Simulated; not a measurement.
Reaction (substitution at a C–B bond): `C[SiH2]C(F)BF` + HCl → `C[SiH2]C(F)Cl` + `BF`

Program: an electronic-structure code. Geometries: PBE0-D4/def2-TZVP. ΔE: electronic, gas phase. CCSD(T)/CBS adds triple-zeta CCSD(T) − MP2 to the extrapolated MP2 energy (def2 sets, frozen cores). This one scheme is used for every species. Functionals use def2-TZVPP. B3LYP here is the variant with VWN-RPA as its local correlation; programs differ in this. One conformer a species, not always the lowest.

(1) Is it downhill or uphill in electronic energy at CCSD(T)/CBS, and by how much? (Estimate.)

(2) What do these levels give: PBE-D4, PBE0-D4, ωB97X-V, ωB97M-V, B3LYP, HF/def2-TZVPP, MP2/def2-TZVPP, SCS-MP2/def2-TZVPP, HF/def2-QZVPP, MP2/def2-QZVPP, MP2/CBS(def2), CCSD/CBS(def2)? (Best estimate.)

Largest T1 diagnostic among the species: 0.013.

Answers

(1) The program gave: Uphill: ΔE = +15.3 kcal/mol.

(2) The program gave: PBE-D4 15.3, PBE0-D4 16.0, ωB97X-V 15.1, ωB97M-V 15.7, B3LYP 15.1, HF/def2-TZVPP 14.6, MP2/def2-TZVPP 15.0, SCS-MP2/def2-TZVPP 14.3, HF/def2-QZVPP 14.5, MP2/def2-QZVPP 14.8, MP2/CBS(def2) 14.7, CCSD/CBS(def2) 15.8 kcal/mol.

From PBE to PBE0 (25 % exact exchange), in def2-TZVPP and without D4, ΔE moves by +0.7 kcal/mol.

Wall times of runs on species here (2 to 13 atoms): B97M-V/def2-TZVPP single point (2 runs), 0.7 to 1.1 s each on 2 threads; MP2/def2-QZVPP single point (2 runs), 14 to 18 s each on 2 to 4 threads, plus one NVIDIA H100 GPU for one of the runs. They ran on AMD EPYC 7R13 or Arm Neoverse V2 (where recorded). Some hosts and some GPUs were shared with other jobs. The program was a development build.
